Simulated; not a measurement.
The neptunium ion Np58+, 35 electrons, occupied as [Ar] 3d10 4s2 4p5.

All-electron calculation, Dirac Kohn-Sham, exchange-only PBE, spin-unpolarised, spherical densities, finite nucleus; open shells fill j = l - 1/2 first; Fermi nuclear charge, rms radius 5.7436 fm. Program: a radial shooting solver on a logarithmic mesh with Libxc functionals.

Energy parts (Ry):
total: -52305.5508
kinetic: 65525.4450
electron-nucleus: -126288.6471
Hartree: 9159.6622
exchange: -702.0109

Orbitals (lengths in bohr, moments of r in powers of bohr; <r^-3> diverges for s and p1/2; r(max) is where P^2 peaks; r(90%) holds 90 % of the orbital's charge):
orbital  occ.  eigenvalue (Ry)  <r^-3>    r(max)  <1/r>  r(90%)  small-component weight
1s1/2       2        -8973.873       -  0.007973  124.8  0.0249                1.30e-01
2s1/2       2        -1882.068       -   0.04775  31.69  0.0879                3.09e-02
2p1/2       2        -1826.636       -   0.03395  31.67  0.0761                3.11e-02
2p3/2       4        -1529.113   36860   0.04300  23.11  0.0897                2.62e-02
3s1/2       2        -649.3034       -    0.1339  11.71   0.210                1.09e-02
3p1/2       2        -624.5560       -    0.1237  11.62   0.202                1.09e-02
3p3/2       4        -553.3051    9582    0.1411  9.362   0.226                9.52e-03
3d3/2       4        -514.9921    1710    0.1081  9.240   0.201                9.35e-03
3d5/2       6        -500.4094    1310    0.1127  8.789   0.208                9.01e-03
4s1/2       2        -311.6561       -    0.2829  5.609   0.404                4.93e-03
4p1/2       2        -300.6307       -    0.2768  5.533   0.401                4.85e-03
4p3/2       3        -276.3989    3392    0.3039  4.746   0.435                4.41e-03
4d3/2       0        -259.7517   606.9    0.2857  4.630   0.424                4.24e-03
4d5/2       0        -254.7407   458.3    0.2929  4.471   0.432                4.13e-03
5s1/2       0        -182.5053       -    0.4997  3.254   0.668                2.76e-03

The highest occupied level is 4p3/2 at -3760.6 eV. Summed over all electrons, <r^2> = 1.107 bohr^2, which gives a Langevin (diamagnetic) susceptibility term of -0.877 x 10^-6 cm^3/mol.

Timing: the run behind this took 0.09 s of wall time on one thread (processor not recorded).
